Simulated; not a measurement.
The geometry has D2d symmetry (within 0.05 Å) and had no frequency check at the DFT level, so a distortion to lower symmetry isn't ruled out.

Species: Ge29H32(Cl)4 nanodot, groups spread as far apart as possible (charge 0, multiplicity 1).

Method: the program with PBE-D3(BJ)/def2-SVP. No frequencies were computed at this level.

Input:
```yaml
crystal:
  periodic: [false, false, false]
  atoms:
    - { symbol: Ge, position_ang: [0.0, -0.000002, 0.000023] }
    - { symbol: Ge, position_ang: [-1.481272, -1.48126, 1.458879] }
    - { symbol: Ge, position_ang: [-1.481259, 1.481259, -1.458838] }
    - { symbol: Ge, position_ang: [1.481242, -1.481273, -1.458843] }
    - { symbol: Ge, position_ang: [1.481279, 1.48126, 1.458868] }
    - { symbol: Ge, position_ang: [-2.911911, -2.911877, -0.057736] }
    - { symbol: Ge, position_ang: [-2.844414, -0.026287, -2.885158] }
    - { symbol: Ge, position_ang: [-2.844401, 0.026324, 2.885188] }
    - { symbol: Ge, position_ang: [-2.911873, 2.911917, 0.057763] }
    - { symbol: Ge, position_ang: [-0.026321, -2.844409, -2.885166] }
    - { symbol: Ge, position_ang: [0.026298, -2.844404, 2.885185] }
    - { symbol: Ge, position_ang: [0.026293, 2.844401, -2.885157] }
    - { symbol: Ge, position_ang: [-0.026278, 2.844413, 2.885162] }
    - { symbol: Ge, position_ang: [2.911887, -2.911904, 0.05775] }
    - { symbol: Ge, position_ang: [2.844398, 0.026267, -2.885168] }
    - { symbol: Ge, position_ang: [2.844416, -0.026312, 2.885159] }
    - { symbol: Ge, position_ang: [2.9119, 2.911873, -0.057766] }
    - { symbol: Ge, position_ang: [-4.269762, -1.509725, -1.583555] }
    - { symbol: Ge, position_ang: [-4.269735, 1.509776, 1.583573] }
    - { symbol: Ge, position_ang: [-1.509776, -4.269743, -1.583555] }
    - { symbol: Ge, position_ang: [-1.533503, -1.533471, -4.267174] }
    - { symbol: Ge, position_ang: [-1.533433, 1.533497, 4.26719] }
    - { symbol: Ge, position_ang: [-1.50971, 4.269758, 1.583575] }
    - { symbol: Ge, position_ang: [1.50973, -4.269751, 1.583567] }
    - { symbol: Ge, position_ang: [1.533489, -1.533456, 4.267185] }
    - { symbol: Ge, position_ang: [1.533471, 1.533471, -4.2672] }
    - { symbol: Ge, position_ang: [1.509778, 4.269749, -1.583576] }
    - { symbol: Ge, position_ang: [4.269742, -1.509753, 1.583569] }
    - { symbol: Ge, position_ang: [4.269761, 1.50974, -1.583577] }
    - { symbol: H, position_ang: [-3.749517, 0.815498, -3.794523] }
    - { symbol: H, position_ang: [-3.749508, -0.815453, 3.794554] }
    - { symbol: H, position_ang: [0.815452, -3.749522, -3.794534] }
    - { symbol: H, position_ang: [-0.815484, -3.749507, 3.794548] }
    - { symbol: H, position_ang: [-0.815478, 3.749498, -3.794546] }
    - { symbol: H, position_ang: [0.815514, 3.749509, 3.794526] }
    - { symbol: H, position_ang: [3.749487, -0.81551, -3.794557] }
    - { symbol: H, position_ang: [3.749527, 0.815467, 3.794519] }
    - { symbol: H, position_ang: [-4.995728, -2.439116, -2.553435] }
    - { symbol: H, position_ang: [-5.446284, -0.805765, -0.920592] }
    - { symbol: H, position_ang: [-5.446269, 0.805811, 0.920635] }
    - { symbol: H, position_ang: [-4.995682, 2.439172, 2.553462] }
    - { symbol: H, position_ang: [-2.43917, -4.995698, -2.553441] }
    - { symbol: H, position_ang: [-0.80582, -5.446273, -0.920603] }
    - { symbol: H, position_ang: [-2.488397, -2.488363, -4.969066] }
    - { symbol: H, position_ang: [-0.852556, -0.852543, -5.439817] }
    - { symbol: H, position_ang: [-2.488338, 2.488386, 4.969074] }
    - { symbol: H, position_ang: [-0.852513, 0.852532, 5.43982] }
    - { symbol: H, position_ang: [-2.439111, 4.995723, 2.553446] }
    - { symbol: H, position_ang: [-0.80576, 5.446285, 0.920606] }
    - { symbol: H, position_ang: [0.805759, -5.446277, 0.920623] }
    - { symbol: H, position_ang: [2.439125, -4.995712, 2.553445] }
    - { symbol: H, position_ang: [0.852534, -0.852532, 5.439817] }
    - { symbol: H, position_ang: [2.488367, -2.488372, 4.969067] }
    - { symbol: H, position_ang: [0.852519, 0.852514, -5.439816] }
    - { symbol: H, position_ang: [2.488376, 2.488357, -4.969091] }
    - { symbol: H, position_ang: [0.805802, 5.446267, -0.92063] }
    - { symbol: H, position_ang: [2.439155, 4.995693, -2.553491] }
    - { symbol: H, position_ang: [4.995702, -2.439169, 2.553429] }
    - { symbol: H, position_ang: [5.446276, -0.805823, 0.920593] }
    - { symbol: H, position_ang: [5.446273, 0.805744, -0.920641] }
    - { symbol: H, position_ang: [4.995714, 2.439105, -2.553496] }
    - { symbol: Cl, position_ang: [-4.143988, -4.143946, 1.153083] }
    - { symbol: Cl, position_ang: [4.143989, 4.143945, 1.153044] }
    - { symbol: Cl, position_ang: [-4.143938, 4.143979, -1.153084] }
    - { symbol: Cl, position_ang: [4.143936, -4.143982, -1.153094] }
basis:
  gaussian: { orbitals: def2-svp }
hamiltonian:
  xc: pbe
  dispersion: d3bj
relax:
  max_steps: 150
  f_tol: 0.02
scf:
  lower_state_search: "off"
```

Output:

```
Functional definition: PBE
these checks for a lower state are left out or cut short: stability, starts, cluster_reference, orbital_swaps, neighbouring_geometries, increment
12815 factors; their error is unknown
mean field evaluation 1: about -1689161.9754 eV, gradient 1.0e2 eV
mean field evaluation 2: about -1689145.0632 eV, gradient 1.4e2 eV
mean field evaluation 4: about -1689174.5052 eV, gradient 1.1e1 eV
mean field evaluation 8: about -1689174.7582 eV, gradient 1.6e0 eV
mean field evaluation 16: about -1689173.7916 eV, gradient 4.8e-2 eV
mean field -1689173.79162381 eV, -62075.9918790563 hartree, gradient 3.5e-6 eV, S^2 0.000000; 0 other end points of the search recorded, 0 dependent functions left out
reference -1689173.79173460 eV, -62075.9918831277 hartree; 514, 514 occupied and 646, 646 virtual orbitals, 12815 factors
relax step   1: F+E_penalty+E_count = -1689178.90785769 eV  Δ(F+E_penalty+E_count) = +0.000e0 eV  max|allowed force component| = 1.155e0 eV/Å  Δτ_max = 0.0000 Å  (23 SCF iters, accepted)
these checks for a lower state are left out or cut short: stability, starts, cluster_reference, orbital_swaps, neighbouring_geometries, increment
12815 factors; their error is unknown
mean field evaluation 32: about -1689174.6826 eV, gradient 2.4e-4 eV
mean field -1689174.68262438 eV, -62076.0246227231 hartree, gradient 4.1e-6 eV, S^2 0.000000; 0 other end points of the search recorded, 0 dependent functions left out
reference -1689174.68273248 eV, -62076.0246266955 hartree; 514, 514 occupied and 646, 646 virtual orbitals, 12815 factors
relax step   2: F+E_penalty+E_count = -1689179.95758136 eV  Δ(F+E_penalty+E_count) = -1.050e0 eV  max|allowed force component| = 3.095e-1 eV/Å  Δτ_max = 0.1901 Å  (26 SCF iters, accepted)
these checks for a lower state are left out or cut short: stability, starts, cluster_reference, orbital_swaps, neighbouring_geometries, increment
12815 factors; their error is unknown
mean field -1689174.80849016 eV, -62076.0292482052 hartree, gradient 2.7e-6 eV, S^2 0.000000; 0 other end points of the search recorded, 0 dependent functions left out
reference -1689174.80859825 eV, -62076.0292521774 hartree; 514, 514 occupied and 646, 646 virtual orbitals, 12815 factors
relax step   3: F+E_penalty+E_count = -1689180.05099346 eV  Δ(F+E_penalty+E_count) = -9.341e-2 eV  max|allowed force component| = 9.362e-2 eV/Å  Δτ_max = 0.0766 Å  (21 SCF iters, accepted)
these checks for a lower state are left out or cut short: stability, starts, cluster_reference, orbital_swaps, neighbouring_geometries, increment
12815 factors; their error is unknown
mean field -1689174.82621689 eV, -62076.0298996507 hartree, gradient 3.9e-6 eV, S^2 0.000000; 0 other end points of the search recorded, 0 dependent functions left out
reference -1689174.82632491 eV, -62076.0299036202 hartree; 514, 514 occupied and 646, 646 virtual orbitals, 12815 factors
relax step   4: F+E_penalty+E_count = -1689180.08200382 eV  Δ(F+E_penalty+E_count) = -3.101e-2 eV  max|allowed force component| = 3.098e-2 eV/Å  Δτ_max = 0.0387 Å  (21 SCF iters, accepted)
these checks for a lower state are left out or cut short: stability, starts, cluster_reference, orbital_swaps, neighbouring_geometries, increment
12815 factors; their error is unknown
mean field -1689174.82481785 eV, -62076.0298482368 hartree, gradient 3.8e-6 eV, S^2 0.000000; 0 other end points of the search recorded, 0 dependent functions left out
reference -1689174.82492580 eV, -62076.0298522040 hartree; 514, 514 occupied and 646, 646 virtual orbitals, 12815 factors
relax step   5: F+E_penalty+E_count = -1689180.08626048 eV  Δ(F+E_penalty+E_count) = -4.257e-3 eV  max|allowed force component| = 2.913e-2 eV/Å  Δτ_max = 0.0276 Å  (21 SCF iters, accepted)
these checks for a lower state are left out or cut short: stability, starts, cluster_reference, orbital_swaps, neighbouring_geometries, increment
12815 factors; their error is unknown
mean field -1689174.82221065 eV, -62076.0297524237 hartree, gradient 3.7e-6 eV, S^2 0.000000; 0 other end points of the search recorded, 0 dependent functions left out
reference -1689174.82231865 eV, -62076.0297563929 hartree; 514, 514 occupied and 646, 646 virtual orbitals, 12815 factors
relax step   6: F+E_penalty+E_count = -1689180.08750659 eV  Δ(F+E_penalty+E_count) = -1.246e-3 eV  max|allowed force component| = 2.418e-3 eV/Å  Δτ_max = 0.0197 Å  (22 SCF iters, accepted)
Total energy: -1689180.08761460 eV, -62076.2232524500 hartree
Atom 0 at    -0.000000    -0.000001     0.000001 Å, force     0.000001     0.000001     0.000000 eV/Å
Atom 1 at    -1.410322    -1.410310     1.437600 Å, force     0.002418     0.002418    -0.001937 eV/Å
Atom 2 at    -1.410316     1.410323    -1.437589 Å, force     0.002417    -0.002417     0.001936 eV/Å
Atom 3 at     1.410307    -1.410329    -1.437594 Å, force    -0.002417     0.002418     0.001937 eV/Å
Atom 4 at     1.410331     1.410314     1.437584 Å, force    -0.002418    -0.002418    -0.001937 eV/Å
Atom 5 at    -2.795235    -2.795206    -0.047711 Å, force    -0.000423    -0.000423    -0.000537 eV/Å
Atom 6 at    -2.845371    -0.003336    -2.848602 Å, force    -0.001892     0.000607     0.000102 eV/Å
Atom 7 at    -2.845351     0.003368     2.848622 Å, force    -0.001893    -0.000608    -0.000100 eV/Å
Atom 8 at    -2.795205     2.795235     0.047730 Å, force    -0.000422     0.000422     0.000536 eV/Å
Atom 9 at    -0.003372    -2.845366    -2.848608 Å, force     0.000607    -0.001892     0.000101 eV/Å
Atom 10 at     0.003343    -2.845356     2.848618 Å, force    -0.000607    -0.001893    -0.000100 eV/Å
Atom 11 at     0.003352     2.845355    -2.848617 Å, force    -0.000607     0.001892     0.000100 eV/Å
Atom 12 at    -0.003322     2.845366     2.848607 Å, force     0.000607     0.001893    -0.000100 eV/Å
Atom 13 at     2.795206    -2.795235     0.047721 Å, force     0.000422    -0.000422     0.000537 eV/Å
Atom 14 at     2.845350     0.003327    -2.848622 Å, force     0.001893    -0.000607     0.000100 eV/Å
Atom 15 at     2.845371    -0.003356     2.848602 Å, force     0.001892     0.000606    -0.000101 eV/Å
Atom 16 at     2.795234     2.795205    -0.047741 Å, force     0.000423     0.000422    -0.000536 eV/Å
Atom 17 at    -4.273246    -1.507714    -1.529494 Å, force     0.000045     0.001139     0.000034 eV/Å
Atom 18 at    -4.273220     1.507759     1.529523 Å, force     0.000047    -0.001140    -0.000033 eV/Å
Atom 19 at    -1.507761    -4.273228    -1.529499 Å, force     0.001139     0.000045     0.000033 eV/Å
Atom 20 at    -1.524381    -1.524357    -4.252622 Å, force    -0.001871    -0.001872    -0.000789 eV/Å
Atom 21 at    -1.524334     1.524374     4.252633 Å, force    -0.001873     0.001872     0.000788 eV/Å
Atom 22 at    -1.507707     4.273244     1.529509 Å, force     0.001140    -0.000046    -0.000034 eV/Å
Atom 23 at     1.507717    -4.273238     1.529513 Å, force    -0.001140     0.000046    -0.000033 eV/Å
Atom 24 at     1.524365    -1.524357     4.252628 Å, force     0.001872    -0.001873     0.000788 eV/Å
Atom 25 at     1.524351     1.524343    -4.252639 Å, force     0.001872     0.001872    -0.000788 eV/Å
Atom 26 at     1.507751     4.273223    -1.529524 Å, force    -0.001140    -0.000045     0.000035 eV/Å
Atom 27 at     4.273231    -1.507754     1.529499 Å, force    -0.000046     0.001140    -0.000034 eV/Å
Atom 28 at     4.273236     1.507709    -1.529529 Å, force    -0.000046    -0.001140     0.000034 eV/Å
Atom 29 at    -3.728825     0.918837    -3.743655 Å, force     0.000931    -0.000553    -0.000136 eV/Å
Atom 30 at    -3.728809    -0.918795     3.743683 Å, force     0.000932     0.000553     0.000135 eV/Å
Atom 31 at     0.918791    -3.728827    -3.743665 Å, force    -0.000553     0.000931    -0.000135 eV/Å
Atom 32 at    -0.918827    -3.728806     3.743678 Å, force     0.000553     0.000932     0.000135 eV/Å
Atom 33 at    -0.918818     3.728814    -3.743669 Å, force     0.000553    -0.000931    -0.000136 eV/Å
Atom 34 at     0.918857     3.728819     3.743656 Å, force    -0.000553    -0.000932     0.000136 eV/Å
Atom 35 at     3.728798    -0.918849    -3.743678 Å, force    -0.000931     0.000553    -0.000136 eV/Å
Atom 36 at     3.728836     0.918811     3.743651 Å, force    -0.000932    -0.000553     0.000136 eV/Å
Atom 37 at    -4.942234    -2.519186    -2.507238 Å, force     0.000175     0.000337    -0.000140 eV/Å
Atom 38 at    -5.385148    -0.765413    -0.744610 Å, force    -0.000359    -0.000266    -0.000186 eV/Å
Atom 39 at    -5.385134     0.765468     0.744647 Å, force    -0.000359     0.000266     0.000186 eV/Å
Atom 40 at    -4.942191     2.519238     2.507271 Å, force     0.000175    -0.000336     0.000140 eV/Å
Atom 41 at    -2.519242    -4.942204    -2.507242 Å, force     0.000336     0.000175    -0.000140 eV/Å
Atom 42 at    -0.765470    -5.385139    -0.744618 Å, force    -0.000266    -0.000359    -0.000186 eV/Å
Atom 43 at    -2.519401    -2.519365    -4.924309 Å, force    -0.000150    -0.000150    -0.000795 eV/Å
Atom 44 at    -0.767485    -0.767467    -5.376905 Å, force    -0.000600    -0.000600     0.001429 eV/Å
Atom 45 at    -2.519339     2.519393     4.924327 Å, force    -0.000150     0.000150     0.000795 eV/Å
Atom 46 at    -0.767439     0.767476     5.376911 Å, force    -0.000600     0.000600    -0.001429 eV/Å
Atom 47 at    -2.519173     4.942230     2.507260 Å, force     0.000336    -0.000175     0.000140 eV/Å
Atom 48 at    -0.765409     5.385148     0.744624 Å, force    -0.000266     0.000359     0.000186 eV/Å
Atom 49 at     0.765413    -5.385144     0.744637 Å, force     0.000266    -0.000359     0.000186 eV/Å
Atom 50 at     2.519190    -4.942222     2.507258 Å, force    -0.000336     0.000175     0.000140 eV/Å
Atom 51 at     0.767477    -0.767456     5.376908 Å, force     0.000600    -0.000600    -0.001429 eV/Å
Atom 52 at     2.519375    -2.519374     4.924319 Å, force     0.000150    -0.000150     0.000795 eV/Å
Atom 53 at     0.767448     0.767450    -5.376915 Å, force     0.000599     0.000599     0.001428 eV/Å
Atom 54 at     2.519367     2.519349    -4.924335 Å, force     0.000150     0.000150    -0.000795 eV/Å
Atom 55 at     0.765464     5.385136    -0.744642 Å, force     0.000267     0.000359    -0.000186 eV/Å
Atom 56 at     2.519224     4.942196    -2.507276 Å, force    -0.000336    -0.000175    -0.000140 eV/Å
Atom 57 at     4.942207    -2.519230     2.507247 Å, force    -0.000175     0.000336     0.000140 eV/Å
Atom 58 at     5.385141    -0.765467     0.744614 Å, force     0.000359    -0.000266     0.000186 eV/Å
Atom 59 at     5.385142     0.765408    -0.744650 Å, force     0.000359     0.000266    -0.000186 eV/Å
Atom 60 at     4.942218     2.519177    -2.507280 Å, force    -0.000175    -0.000336    -0.000140 eV/Å
Atom 61 at    -4.038653    -4.038614     1.306941 Å, force     0.001411     0.001411     0.001502 eV/Å
Atom 62 at     4.038660     4.038615     1.306904 Å, force    -0.001410    -0.001410     0.001500 eV/Å
Atom 63 at    -4.038617     4.038652    -1.306919 Å, force     0.001410    -0.001409    -0.001500 eV/Å
Atom 64 at     4.038610    -4.038659    -1.306930 Å, force    -0.001410     0.001410    -0.001501 eV/Å
Dipole moment:     0.000001     0.000002     0.000000 e Å
Checks for a lower state left out: stability, starts, cluster_reference, orbital_swaps, neighbouring_geometries, increment
```

Cost: very roughly 80 core-minutes.
